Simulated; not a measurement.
C$_{2}$H$_{5}$ISi (`C=C[SiH2]I`), relaxed with RKS PBE0-D4/def2-TZVP in the Gaussian-basis code of the program from a PBE-D4/def2-SVP geometry. The force threshold is 0.005 eV/Å; the program also tests the step.

The species carries charge 0 and has multiplicity 1. I takes the def2 core potential.

Start:

```xyz
9

C     1.583    0.156   -0.277
C     0.397    0.629    0.159
Si   -1.205   -0.299   -0.093
I    -2.113   -1.017    2.100
H     2.524    0.713   -0.130
H     1.667   -0.811   -0.803
H     0.367    1.598    0.690
H    -2.264    0.559   -0.724
H    -0.957   -1.527   -0.922
```

(1) How much energy does the relaxation release, and in how many steps? (Best estimate.)

(2) Which bonds change most? (An estimate is asked.)

(3) Give the relaxed structure. (An estimate is asked.)

Answers

(1) The calculation gave: 4.16 kJ/mol, in 9 steps, 1 of them rejected.

(2) The calculation gave: Si3–I4 from 2.479 to 2.450 Å; Si3–H8 from 1.502 to 1.483 Å; C2–Si3 from 1.868 to 1.849 Å; Si3–H9 from 1.502 to 1.483 Å.

(3) The calculation gave: 
```xyz
9

C     1.559    0.161   -0.285
C     0.396    0.621    0.171
Si   -1.186   -0.300   -0.087
I    -2.117   -0.987    2.073
H     2.490    0.701   -0.140
H     1.630   -0.779   -0.825
H     0.378    1.564    0.714
H    -2.223    0.540   -0.734
H    -0.927   -1.522   -0.886
```

Wall-clock times of runs on this molecule (9 atoms): PBE0-D4/def2-SVP single point, 1.1 s; PBE0-D4/def2-TZVP relaxation, 30 s; PBE0-D4/def2-TZVP vibrational analysis, 1.8 min. They ran on 4 threads of Arm Neoverse V1 (where recorded). Some hosts were shared, so the times are rough. The program was a development build.
